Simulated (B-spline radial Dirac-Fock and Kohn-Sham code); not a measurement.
# Binding energies of Pa⁴²⁺

System: protactinium as Pa⁴²⁺ in the configuration [Kr] 4d10 4f3; nuclear rms radius 5.6995 fm (A = 231).

The computed values come from a radial B-spline solver: relaxed Dirac-Fock hole states (ΔSCF) with Breit and QED corrections and a finite nucleus. Correlation energy is missing from these numbers. Energies are counted from the vacuum level.

All terms are in eV, carry their sign (relaxation lowers the binding energy) and add up to the binding energy; ⟨r⟩ is the mean radius of the orbital in the initial state.

```tsv
subshell	−ε (Koopmans)	relaxation	Breit	self-energy	vacuum polarisation	binding energy	⟨r⟩ (bohr)
K	115188.0	-76.56	-462.58	-326.58	80.30	114402.6	0.014
L1	23053.4	-35.67	-58.03	-52.99	12.53	22919.2	0.057
L2	22258.1	-41.28	-95.39	-4.37	1.40	22118.5	0.047
L3	18628.6	-35.57	-51.99	-4.86	-0.37	18535.8	0.057
M1	7181.2	-12.31	-12.14	-12.62	2.96	7147.1	0.149
M2	6823.7	-13.55	-19.94	-1.38	0.37	6789.2	0.140
M3	5970.5	-11.34	-10.43	-1.33	-0.11	5947.2	0.157
M4	5410.0	-14.07	-8.97	0.77	-0.13	5387.6	0.136
M5	5237.2	-13.27	-6.11	0.33	-0.12	5218.1	0.141
N1	3004.9	-2.31	-3.56	-3.77	0.89	2996.1	0.311
N2	2842.0	-2.46	-5.70	-0.40	0.11	2833.6	0.307
N3	2587.1	-1.95	-2.88	-0.40	-0.03	2581.8	0.335
N4	2327.3	-2.20	-2.32	0.21	-0.04	2323.0	0.326
N5	2277.1	-2.01	-1.50	0.08	-0.03	2273.6	0.334
N6,7	1971.2	-2.48	-0.34	0.16	-0.03	1968.6	0.310
```

For the deepest level, K (1s), the Breit terms make up -0.404 % of the binding energy, QED -0.215 % and orbital relaxation -0.067 %.

Going to the tabulated ground configuration of the next ion removes an electron from N6,7 (4f), computed at 1968.6 eV. NIST lists 1980 ± 100 eV as the ionisation energy of this species (theoretical), +11.43 eV from the computed value, within the stated uncertainty.
